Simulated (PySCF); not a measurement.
Magnetic shielding above rings: a mixed set.

NICS = −σ at a ghost point: NICS(0) at the centroid of the ring atoms, NICS(1) 1 Å to either side along the normal of their mean plane, zz for the tensor component along that normal. Level: GIAO PBE0/pcSseg-1 (PySCF, non-relativistic, gas phase) on the GFN2-xTB geometries, one conformer each. Atom numbers follow the mapped SMILES.

Problem. Order these rings by mean NICS(1)zz, lowest (most negative) first (ppm).
A. ring C2–O3–C4 in `[CH3:1][C@H:2]1[O:3][C:4]1([C:5]#[N:6])[C:7]#[N:8]`
B. ring N3–N4–C5–C6–N7 in `[CH3:1][CH2:2][n:3]1[n:4][cH:5][cH:6][n:7]1`
C. ring C4–C5–C6–O7 in `[F:1][C@@H:2]([Cl:3])[C@@H:4]1[CH2:5][CH2:6][O:7]1`
D. ring C2–C3–N4–S5–C6 in `[Cl:1][c:2]1[cH:3][n:4][s:5][cH:6]1`
E. ring C6–C7–Si8–C9 in `[CH3:1]/[N:2]=[CH:3]/[C:4]#[C:5][C:6]1=[CH:7][SiH2:8][C@H:9]1[CH3:10]`
F. ring Si5–C6–C7–C10 in `[CH:1]#[C:2][CH2:3][CH2:4][Si@H:5]1[CH2:6][C@H:7]([C:8]#[N:9])[CH2:10]1`
G. ring C3–C4–S5–C6–Si7 in `[O:1]=[CH:2][C@H:3]1[CH2:4][S:5][CH2:6][SiH2:7]1`

Solution. B (-34.8), D (-28.5), A (-21.2), G (-2.5), E (3.0), C (4.3), F (5.9).

| SMILES | ring | NICS(0) | NICS(1) | NICS(1)zz | HOMA | rms pucker (Å) | ring atoms with four or more neighbours |
| --- | --- | --- | --- | --- | --- | --- | --- |
| CCn1nccn1 | 5-membered ring with 3 N; formal bonds all aromatic | -14.0 | -13.7 | -34.8 | 0.99 | 0.00 | 0 |
| Clc1cnsc1 | 5-membered ring with N and S; formal bonds all aromatic | -13.1 | -11.7 | -28.5 | – | 0.00 | 0 |
| C[C@H]1OC1(C#N)C#N | 3-membered ring with O; formal bonds all single | -48.6 | -7.2 | -21.2 | – | 0.00 | 2 |
| O=C[C@H]1CSC[SiH2]1 | 5-membered ring with S and Si; formal bonds all single | -6.5 | -4.2 | -2.5 | – | 0.24 | 4 |
| C/N=C/C#CC1=C[SiH2][C@H]1C | 4-membered ring with Si; formal bonds 1 double, 3 single | 0.5 | -2.4 | 3.0 | – | 0.00 | 2 |
| F[C@@H](Cl)[C@@H]1CCO1 | 4-membered ring with O; formal bonds all single | 0.2 | 1.3 | 4.3 | – | 0.00 | 3 |
| C#CCC[Si@H]1C[C@H](C#N)C1 | 4-membered ring with Si; formal bonds all single | 1.8 | -0.2 | 5.9 | – | 0.05 | 4 |

NICS(0) gives another order. The isotropic NICS(1) gives another order. HOMA uses Krygowski's 1993 parameters; it is left out where a ring has a four-coordinate atom, a triple bond, no multiple bond or a kind of bond without parameters. NICS(1) and NICS(1)zz are means over the two faces.

Timing: 7 timed runs behind this (PBE0/pcSseg-1 NMR shielding; inputs of 8 to 21 atoms) needed 9.5 s to 2.4 min of wall time each (median 47 s), on one thread of various Arm Neoverse and Intel Xeon processors (where recorded). Some machines were shared with other jobs, which can slow a run.
